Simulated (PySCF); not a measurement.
# Computed properties of In(Cp) (C₅H₅In), SMILES [In+].c1cc[cH-]c1 (of its parts, which are bonded in the computed structure), neutral, multiplicity 1

In(Cp) (C₅H₅In), SMILES [In+].c1cc[cH-]c1 (of its parts, which are bonded in the computed structure), neutral, multiplicity 1. Geometry: B3LYP-D3(BJ)/def2-SVP. The isomer is the one that the SMILES or the coordinates give; other isomers of the formula were not compared. The def2 effective core potentials stand for the cores of In; spin–orbit coupling is left out. Other conformers were not sampled. All values are computed for the isolated molecule unless a solvent is named; none is compared with measurement here.

**Structure.** The optimised structure has C5v symmetry. All 27 harmonic modes at B3LYP-D3(BJ)/def2-SVP (PySCF) are real, so it is a minimum. The indium atom sits on the fivefold axis above the ring, whose five C–C bonds are equal by symmetry, at 1.424 Å.

**Vibrations.** The strongest infrared lines (harmonic, unscaled, degenerate partners summed) lie at 782 cm⁻¹ (176 km/mol, H 89 %, C 11 %), 297 cm⁻¹ (32 km/mol, C 56 %, In 36 %), 1018 cm⁻¹ (25 km/mol, H 69 %, C 31 %). The softest mode is at 162 cm⁻¹ and the zero-point energy is 51.5 kcal/mol.

**Electronic structure.** r2SCAN/def2-TZVP (PySCF) places the frontier levels at -5.58 and -1.25 eV, a gap of 4.33 eV, and gives a dipole moment of 1.64 D and a mean polarisability of 98.1 bohr³.

**Excitations.** TDDFT-PBE0/def2-SVPD (PySCF) has S1 at 4.36 eV (284 nm, f = 0.000, dark); the most intense of the 10 singlets computed lies at 5.17 eV (f = 0.24). Strengths of degenerate partners are summed. T1 (TDA) is at 3.97 eV. No vertical singlet excitation falls in the visible range (under 3.1 eV).
